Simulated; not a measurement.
Gas-phase electronic energies from the program, PBE0-D4/def2-TZVP geometries. CBS: MP2 limit from def2 TZ/QZ plus the TZ coupled-cluster correction, frozen cores. Double bonds are as drawn, so ΔE can hold a change between cis and trans. DFT in def2-TZVPP. B3LYP here is the variant with VWN-RPA as its local correlation; programs differ in this. Each species was taken in one conformer, which may not be the lowest.

Reaction (formal exchange of groups at the Si–C bond): `F/C(Cl)=C\[SiH3]` + `CO[SiH](C)O` → `CO[SiH](C)[SiH3]` + `O/C=C(/F)Cl`

`F/C(Cl)=C\[SiH3]`:

```xyz
9

F    -0.648    1.635    1.029
C    -0.827    1.188   -0.208
Cl   -1.828    2.243   -1.105
C    -0.279    0.066   -0.641
Si    0.798   -1.006    0.438
H    -0.486   -0.209   -1.667
H     1.197   -2.192   -0.359
H     2.015   -0.272    0.867
H     0.058   -1.452    1.646
```

`CO[SiH](C)O`:

```xyz
13

C    -2.137    0.224   -0.099
O    -0.804    0.620   -0.300
Si    0.486   -0.215    0.272
C     1.991    0.735   -0.212
O     0.597   -1.723   -0.382
H    -2.792    1.047   -0.390
H    -2.388   -0.650   -0.710
H    -2.335   -0.017    0.954
H     0.315   -0.374    1.748
H     2.080    0.768   -1.301
H     1.937    1.761    0.157
H     2.891    0.266    0.190
H     0.160   -2.442    0.074
```

`CO[SiH](C)[SiH3]`:

```xyz
15

C    -0.743   -1.887   -1.317
O    -0.887   -0.575   -0.831
Si   -0.047   -0.009    0.474
C     1.795    0.043    0.154
Si   -0.919    2.118    0.913
H     0.239   -2.040   -1.780
H    -0.871   -2.630   -0.519
H    -1.510   -2.060   -2.074
H    -0.285   -0.919    1.638
H     2.031    0.688   -0.695
H     2.191   -0.955   -0.051
H     2.316    0.432    1.033
H    -0.241    2.700    2.106
H    -0.687    3.032   -0.239
H    -2.380    2.059    1.188
```

`O/C=C(/F)Cl`:

Z-matrix (Å, degrees):
```
C
C 1 1.326
O 1 1.346 2 125.8
H 1 1.082 2 119.9 3 -180.0
Cl 2 1.711 1 123.4 3 0.1
F 2 1.328 1 122.4 3 179.9
H 3 0.965 1 109.0 2 0.0
```

```json
{"level": "PBE-D4", "ΔE (kJ/mol)": "174.3", "difference from CCSD(T)/CBS": "-35.0"}
{"level": "r2SCAN-D4", "ΔE (kJ/mol)": "199.8", "difference from CCSD(T)/CBS": "-9.5"}
{"level": "PBE0-D4", "ΔE (kJ/mol)": "184.4", "difference from CCSD(T)/CBS": "-24.9"}
{"level": "B3LYP-D4", "ΔE (kJ/mol)": "197.5", "difference from CCSD(T)/CBS": "-11.8"}
{"level": "ωB97X-V", "ΔE (kJ/mol)": "197.4", "difference from CCSD(T)/CBS": "-11.9"}
{"level": "ωB97M-V", "ΔE (kJ/mol)": "208.8", "difference from CCSD(T)/CBS": "-0.5"}
{"level": "B2PLYP", "ΔE (kJ/mol)": "209.4", "difference from CCSD(T)/CBS": "0.1"}
{"level": "PBE", "ΔE (kJ/mol)": "175.4", "difference from CCSD(T)/CBS": "-33.9"}
{"level": "r2SCAN", "ΔE (kJ/mol)": "200.3", "difference from CCSD(T)/CBS": "-9.0"}
{"level": "PBE0", "ΔE (kJ/mol)": "185.6", "difference from CCSD(T)/CBS": "-23.7"}
{"level": "B3LYP", "ΔE (kJ/mol)": "199.2", "difference from CCSD(T)/CBS": "-10.1"}
{"level": "HF/def2-TZVPP", "ΔE (kJ/mol)": "221.1", "difference from CCSD(T)/CBS": "11.8"}
{"level": "MP2/def2-TZVPP", "ΔE (kJ/mol)": "223.0", "difference from CCSD(T)/CBS": "13.7"}
{"level": "SCS-MP2/def2-TZVPP", "ΔE (kJ/mol)": "220.1", "difference from CCSD(T)/CBS": "10.8"}
{"level": "CCSD/def2-TZVPP", "ΔE (kJ/mol)": "210.4", "difference from CCSD(T)/CBS": "1.1"}
{"level": "CCSD(T)/def2-TZVPP", "ΔE (kJ/mol)": "207.8", "difference from CCSD(T)/CBS": "-1.5"}
{"level": "HF/def2-QZVPP", "ΔE (kJ/mol)": "222.5", "difference from CCSD(T)/CBS": "13.2"}
{"level": "MP2/def2-QZVPP", "ΔE (kJ/mol)": "224.4", "difference from CCSD(T)/CBS": "15.1"}
{"level": "SCS-MP2/def2-QZVPP", "ΔE (kJ/mol)": "221.6", "difference from CCSD(T)/CBS": "12.3"}
{"level": "HF/CBS(def2)", "ΔE (kJ/mol)": "222.7", "difference from CCSD(T)/CBS": "13.4"}
{"level": "MP2/CBS(def2)", "ΔE (kJ/mol)": "224.6", "difference from CCSD(T)/CBS": "15.3"}
{"level": "CCSD/CBS(def2)", "ΔE (kJ/mol)": "212.0", "difference from CCSD(T)/CBS": "2.7"}
{"level": "CCSD(T)/CBS", "ΔE (kJ/mol)": "209.3", "difference from CCSD(T)/CBS": "0"}
```

Largest T1 diagnostic among the species: 0.012.

From PBE to PBE0 (25 % exact exchange), in def2-TZVPP and without D4, ΔE moves by +10.2 kJ/mol.

CCSD(T)/CBS has its own doubt, a few kJ/mol and more with outer-core shells, so smaller differences from it don't rank the levels.

Wall-clock times of runs on species here (7 to 15 atoms): PBE-D4/def2-TZVPP single point (4 runs), 1.8 to 15 s each on 2 to 4 threads, plus one NVIDIA H100 GPU for 2 of the runs; r2SCAN-D4/def2-TZVPP single point (4 runs), 3.4 to 18 s each on 2 to 4 threads, plus one NVIDIA H100 GPU for 2 of the runs; wB97M-V/def2-TZVPP single point (4 runs), 8 to 13 s each on 2 to 4 threads, plus one NVIDIA H100 GPU for 2 of the runs; B97M-V/def2-TZVPP single point, 12 s on 2 threads; PBE0-D4/def2-TZVP relaxation (4 runs), 20 to 61 s each on 2 to 4 threads, plus one NVIDIA H100 GPU for 2 of the runs; PBE0-D4/def2-TZVP vibrational analysis, 2.1 min on 2 threads. They ran on various AMD EPYC and Arm Neoverse processors. The hosts and some GPUs were shared with other jobs. The program was a development build.
